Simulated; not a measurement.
The francium ion Fr3+, configuration [Hg] 6p4 (the NIST ground configuration).

Method: scalar-relativistic Kohn-Sham, SOGGA, spin-polarised, spherical densities, point nucleus; open shells are filled with parallel spins first (spin-orbit coupling, left out, can overturn this in heavy ions); computed with a radial shooting solver on a logarithmic mesh with Libxc functionals.

Energy parts (eV):
part                       energy
total                  -659866.58
kinetic                 760328.68
electron-nucleus      -1656033.92
Hartree                 247272.88
exchange-correlation    -11434.22

Orbitals (lengths in bohr, moments of r in powers of bohr; <r^-3> diverges for s and p1/2; r(90%) holds 90 % of the orbital's charge):
| orbital | occ. | eigenvalue (eV) | <r^-3> | <r^2> | r(90%) | <1/r> |
|---|---|---|---|---|---|---|
| 1s up | 1 | -101414.7 | - | 0.0003052 | 0.0272 | 111.6 |
| 1s down | 1 | -101414.7 | - | 0.0003052 | 0.0272 | 111.6 |
| 2s up | 1 | -18575.62 | - | 0.004596 | 0.0969 | 26.25 |
| 2s down | 1 | -18575.59 | - | 0.004596 | 0.0969 | 26.25 |
| 2p up | 3 | -15701.05 | 37600 | 0.004006 | 0.0935 | 22.50 |
| 2p down | 3 | -15701.00 | 37600 | 0.004006 | 0.0935 | 22.50 |
| 3s up | 1 | -4602.976 | - | 0.02947 | 0.236 | 9.706 |
| 3s down | 1 | -4602.938 | - | 0.02947 | 0.236 | 9.706 |
| 3p up | 3 | -3793.257 | 8923 | 0.03104 | 0.245 | 8.637 |
| 3p down | 3 | -3793.214 | 8923 | 0.03104 | 0.245 | 8.637 |
| 3d up | 5 | -3031.570 | 1039 | 0.02576 | 0.230 | 8.064 |
| 3d down | 5 | -3031.531 | 1039 | 0.02576 | 0.230 | 8.064 |
| 4s up | 1 | -1134.555 | - | 0.1383 | 0.501 | 4.211 |
| 4s down | 1 | -1134.493 | - | 0.1383 | 0.501 | 4.211 |
| 4p up | 3 | -869.6314 | 2272 | 0.1598 | 0.542 | 3.747 |
| 4p down | 3 | -869.5653 | 2272 | 0.1598 | 0.542 | 3.747 |
| 4d up | 5 | -583.2130 | 237.7 | 0.1765 | 0.581 | 3.380 |
| 4d down | 5 | -583.1396 | 237.7 | 0.1765 | 0.580 | 3.380 |
| 4f up | 7 | -272.2219 | 51.10 | 0.1863 | 0.622 | 3.019 |
| 4f down | 7 | -272.1425 | 51.11 | 0.1863 | 0.622 | 3.019 |
| 5s up | 1 | -249.6789 | - | 0.6279 | 1.06 | 1.843 |
| 5s down | 1 | -249.5110 | - | 0.6278 | 1.06 | 1.843 |
| 5p up | 3 | -171.3621 | 486.9 | 0.8063 | 1.21 | 1.590 |
| 5p down | 3 | -171.1896 | 487.1 | 0.8051 | 1.21 | 1.590 |
| 5d up | 5 | -85.3725 | 38.49 | 1.214 | 1.52 | 1.274 |
| 5d down | 5 | -85.0422 | 38.76 | 1.203 | 1.51 | 1.279 |
| 6s up | 1 | -55.2761 | - | 3.258 | 2.43 | 0.7593 |
| 6s down | 1 | -53.8218 | - | 3.228 | 2.42 | 0.7660 |
| 6p up | 3 | -37.5111 | 74.62 | 4.771 | 2.95 | 0.6171 |
| 6p down | 1 | -35.8371 | 75.18 | 4.810 | 2.97 | 0.6174 |
| 7s up | 0 | -19.1593 | - | 14.84 | 5.12 | 0.3503 |
| 7s down | 0 | -18.4376 | - | 15.34 | 5.21 | 0.3425 |
| 5f up | 0 | -16.9284 | 1.961 | 5.457 | 3.44 | 0.6208 |
| 5f down | 0 | -15.6707 | 2.031 | 5.619 | 3.52 | 0.6239 |

The highest occupied level is 6p down at -35.837 eV. The density falls to 0.001 e/bohr^3 at r = 3.75 bohr. Summed over all electrons, <r^2> = 49.93 bohr^2, which gives a Langevin (diamagnetic) susceptibility term of -39.5 x 10^-6 cm^3/mol. For comparison, the ionisation energy in NIST's Atomic Spectra Database is 39 eV (theoretical). In exact Kohn-Sham theory the highest level is minus the ionisation energy, but local and semilocal functionals leave it too shallow, through self-interaction and a potential that decays too fast; potentials with the right tail come closer. Spin moment in Bohr magnetons: 2.

Time and hardware: the run behind this took 0.47 s of wall time on one thread (processor not recorded).
